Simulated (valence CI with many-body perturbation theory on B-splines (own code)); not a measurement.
# Mt LXXXVI: one-electron terms

Level of theory: relativistic CI+MBPT: six valence electrons over a frozen Dirac-Fock core [Ar], radial functions for each j: 7 s, 7 p, 8 d, 6 f, 4 g, 1 h, with the one-electron correlation potential Σ1, the two-electron term Σ2, the three-electron term Σ3, Breit, model QED; selected CI, second order for the rest, scaled by the run's own slope (own B-spline code, finite nucleus).

No measured spectrum was set against this ion. As an estimate, large intervals hold to a few tenths of a per cent, small ones and those within an open d or f shell to about a per cent. Among the levels kept, up to 420 cm⁻¹ of a level comes from second order outside the variational space, and about a tenth of that is noise between levels of different J, which matters for small intervals. The list stops below the first excitations out of the core. Only levels of the ground parity were solved; by the run's estimate the other parity begins above the list, which can be wrong where configurations are misplaced.

These are the spectroscopic orbitals of the CI (the correlating ones are not listed), shaped by the core and the other valence electrons. h is the expectation value of the core's Dirac-Fock operator, without the valence repulsion; Σ1 is computed up to l = 3 at one energy for each symmetry, that of its lowest orbital but kept below the first core excitation, so for empty shells it is not the orbital's own correlation shift; Breit and QED include the response of the core, and the two lowest orbitals of each symmetry also the frequency dependence of Breit exchange, which makes a step in that column.

```csv
Orbital,h (hartree),Σ1 (cm⁻¹),Breit (cm⁻¹),QED (cm⁻¹),⟨r⟩ (bohr)
4s1/2,-328.64,-10469,79825,60735,0.2135
5s1/2,-200.52,-3881,37497,29627,0.3508
6s1/2,-134.88,-1922,20134,16421,0.5238
4p1/2,-322.66,-12444,125935,13996,0.2070
5p1/2,-197.57,-4592,60588,6890,0.3459
6p1/2,-133.23,-2292,32201,3839,0.5204
4p3/2,-286.77,-9502,51684,14005,0.2355
5p3/2,-180.03,-3823,26203,7198,0.3813
6p3/2,-123.38,-1967,17706,4116,0.5632
3d3/2,-511.11,-24739,134457,-5383,0.1024
4d3/2,-279.39,-12474,51436,-950,0.2183
5d3/2,-176.41,-4988,25553,-306,0.3680
3d5/2,-493.83,-17113,72209,2262,0.1080
4d5/2,-272.47,-10722,28345,1765,0.2251
5d5/2,-172.91,-4160,14166,1021,0.3764
4f5/2,-266.24,-28841,10675,-1982,0.1970
5f5/2,-170.01,-11191,4816,-943,0.3504
4f7/2,-263.53,-18786,3034,-444,0.2003
5f7/2,-168.58,-7375,1630,-161,0.3543
5g7/2,-166.89,,978,-338,0.3137
5g9/2,-166.15,,116,62.2,0.3159
```

Among the shells of the start configuration 3d6, Σ1 is largest in size for 3d3/2, where it is 0.022 % of h.

Lowest root of each symmetry, sizes in configuration state functions:

| J | Parity | Roots | Reference | Variational | Second order | Change by selected CI (cm⁻¹) | Change by second order (cm⁻¹) |
| --- | --- | --- | --- | --- | --- | --- | --- |
| 0 | even | 2 | 26 | 13093 | 47060 | -46829 | -7 |
| 1 | even | 2 | 60 | 30354 | 117323 | -38140 | -18 |
| 2 | even | 3 | 86 | 29470 | 156485 | -40898 | -166 |
| 3 | even | 3 | 88 | 28078 | 48778 | -36349 | -352 |
| 4 | even | 3 | 77 | 29194 | 187905 | -38686 | -269 |
| 5 | even | 1 | 52 | 27299 | 40951 | -36966 | -255 |
| 6 | even | 1 | 31 | 27625 | 27211 | -36237 | -98 |

Cost: the calculation behind this took 2.7 min (wall time) on one thread of Intel Xeon at 2.3 GHz. The host was shared, so the time is rough.
